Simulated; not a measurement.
The gradient vanishes at this geometry of [H7OSi2]+ (point group C2v).

```xyz
10

Si     1.6427     0.1360    -0.1070
O      0.0000    -0.4727     0.3004
Si    -1.6428     0.1356    -0.1070
H      2.2513     0.3785     1.2012
H      2.2384    -0.9643    -0.8654
H      1.3068     1.3293    -0.8810
H      0.0001    -1.2848     0.8390
H     -2.2514     0.3780     1.2012
H     -2.2382    -0.9648    -0.8654
H     -1.3071     1.3291    -0.8810
```
Charge +1, spin multiplicity 1.

Problem. Is this stationary point a minimum or a saddle point for frozen-core MP2/def2-TZVP, restricted? Give the evidence from the Hessian.

Solution. Saddle of order 2, 70i, 50i cm⁻¹. Harmonic wavenumbers (cm⁻¹): 70i, 50i, 213, 327, 498, 615, 684, 708, 714, 787, 956, 964, 971, 980, 986, 998, 1226, 2362, 2364, 2397, 2398, 2402, 2410, 3710. The lowest imaginary mode moves mainly the six silyl hydrogens (H4, H5, H6, H8, H9, H10): it is a torsion of the SiH3 groups. Stepping along the imaginary modes and relaxing lowers the energy by 0.019 eV: the bonds are kept (that point against this one: another conformation, H–Si–O–Si torsions 2/58/62/117/122/178° against 1/119/121°), and the point group is then C1 (minimum; the torsions lie within about 2° of a Cs structure).
